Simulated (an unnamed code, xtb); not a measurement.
One start relaxed at several levels (xtb for GFN2-xTB, else the unnamed code in def2-SVP; the unnamed code runs restricted): hexachlorodisilane (intended: SMILES Cl[Si](Cl)(Cl)[Si](Cl)(Cl)Cl), reference geometry (rough xTB geometry).

```xyz
8

Cl    -0.1441     0.4755    -2.6235
Si     0.0978     0.9539    -0.6787
Cl    -1.3025     2.3183    -0.1803
Cl     1.9189     1.7955    -0.4617
Si    -0.0955    -0.9525     0.6743
Cl    -1.9192    -1.7893     0.4720
Cl     1.2906    -2.3326     0.1812
Cl     0.1539    -0.4689     2.6168
```
Charge 0, spin multiplicity 1.

PBE started from a stationary point reached with GFN2-xTB; PBE0 started from a stationary point reached with GFN2-xTB. Bonds are judged by distance (1.2 times the sum of covalent radii, 1.32 for bridging hydrogen, 1.5 where pieces are held stiffly; atoms across a flat four-ring of two O, N, S or halogen bridges, and doubly bridged s-block atoms, are not joined).

| level | first stationary point | lowering from it (kcal/mol) | final structure | point group | Cl–Si bonds (Å) | Si–Si bonds (Å) | lowest mode (cm⁻¹) | rough cost (core-s, shared machine) |
|---|---|---|---|---|---|---|---|---|
| GFN2-xTB | very flat minimum (lowest mode 10 cm⁻¹; its symmetry is not resolved) | 0.0 | same bonds | D3d | 2.018 | 2.339 | 10 | - |
| PBE | minimum | 0.0 | same bonds | D3d | 2.067 | 2.347 | 21 | 200 (from a pre-relaxed start) |
| PBE0 | minimum | 0.0 | same bonds | D3d | 2.049 | 2.332 | 20 | 400 (from a pre-relaxed start) |
